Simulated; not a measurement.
The actinium ion Ac10+ is in [Xe] 4f14 5d10 6s1. Method: non-relativistic Kohn-Sham, PBE, spin-polarised, spherical densities, point nucleus; computed with a radial shooting solver on a logarithmic mesh with Libxc functionals. Open shells are filled with parallel spins first. One electron is removed from 5d, 6s, 5p, 5s in turn, with full relaxation. Which removal costs least, and what does each cost?

Answer. 6s 148.22 eV; 5d 221.31 eV; 5p 300.99 eV; 5s 346.71 eV. The 6s electron leaves first.

Timing: 5 timed runs behind this needed 0.29 to 0.3 s of wall time each (median 0.29 s), on one thread (processor not recorded).
